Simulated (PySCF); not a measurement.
Input of a run (PBE0-D3(BJ)/def2-SVP geometry optimisation, gas phase (PySCF 2.14.0)), started from GFN2-xTB:
```
{"job": {"xc": "PBE0", "basis": "def2-SVP", "d3": "d3bj", "grid": 1, "shake": 0.01, "kind": "geom"}, "charge": 0, "multiplicity": 1}
C     -0.545340     0.894900     1.044430
N     -0.479210    -0.214030     0.143620
C     -1.767460    -0.859490    -0.055660
Si     0.841710    -0.434040    -0.984160
B      2.433630     0.416140    -0.267780
F      3.172460     1.278380    -0.950680
F      2.969490     0.187600     0.933720
H     -1.210230     1.705930     0.637370
H      0.418110     1.357430     1.222620
H     -0.971380     0.593130     2.014080
H     -1.621970    -1.739750    -0.659370
H     -2.155860    -1.161730     0.923950
H     -2.497360    -0.183410    -0.545580
H      0.903470    -1.896770    -1.117590
H      0.494600     0.038340    -2.346190
```

Output (energies in Eh, forces in Eh/bohr):
```
step   0  E = -649.05389682  max force = 0.045165
step   1  E = -649.06198928  max force = 0.014030
step   2  E = -649.06273692  max force = 0.003448
step   3  E = -649.06288847  max force = 0.002488
step   4  E = -649.06296367  max force = 0.001393
step   5  E = -649.06303139  max force = 0.001343
step   6  E = -649.06311776  max force = 0.001441
step   7  E = -649.06313900  max force = 0.003524
step   8  E = -649.06337594  max force = 0.001769
step   9  E = -649.06366985  max force = 0.001636
step  10  E = -649.06377355  max force = 0.003802
step  11  E = -649.06413890  max force = 0.002024
step  12  E = -649.06417156  max force = 0.001431
step  13  E = -649.06428932  max force = 0.001649
step  14  E = -649.06427804  max force = 0.000824
step  15  E = -649.06434269  max force = 0.000468
step  16  E = -649.06434943  max force = 0.000487
step  17  E = -649.06437672  max force = 0.000460
step  18  E = -649.06439848  max force = 0.000298
step  19  E = -649.06440489  max force = 0.000515
step  20  E = -649.06441731  max force = 0.000397
optimisation converged
```

Problem. Summarise the run.

Solution. The energy falls by 0.286 eV over 21 energy and gradient evaluations, the largest force component goes from 0.0452 to 4.0e-04 Eh/bohr, and the atoms move by 0.382 Å rms after alignment. The bond that changes most is Si4–B5 (SiH2 silicon to three-coordinate boron), which lengthens by 0.090 Å. Bonds longer at the end by more than 0.005 Å: 7 of 14; shorter: 4. Among the angles that change most is B5–Si4–H15, from 113.0° to 106.9°. Among the dihedrals that turn most is H14–Si4–B5–F7, from -60° to -119°. The energy rose by more than 1e-6 Eh at step 14. The first step brought 77 % of the lowering.

Problem. What are the final bond lengths?

Solution. C1–N2 1.442 Å, N2–C3 1.441 Å, N2–Si4 1.736 Å, Si4–B5 2.032 Å, B5–F6 1.320 Å, B5–F7 1.321 Å, C1–H8 1.109 Å, C1–H9 1.099 Å, C1–H10 1.106 Å, C3–H11 1.101 Å, C3–H12 1.106 Å, C3–H13 1.110 Å, Si4–H14 1.497 Å, Si4–H15 1.508 Å. Numbering counts from 1 in the input's order; the species is `FB([SiH2]N(C)C)F`.

The run used 142 basis functions and 140 SCF cycles in all. Time: 4.8 min wall; peak memory 0.62 GiB. Hardware: one thread of an Arm Neoverse N1 (shared host).

Whether it is a minimum is left open (no frequencies). The numbers are those of one conformer.
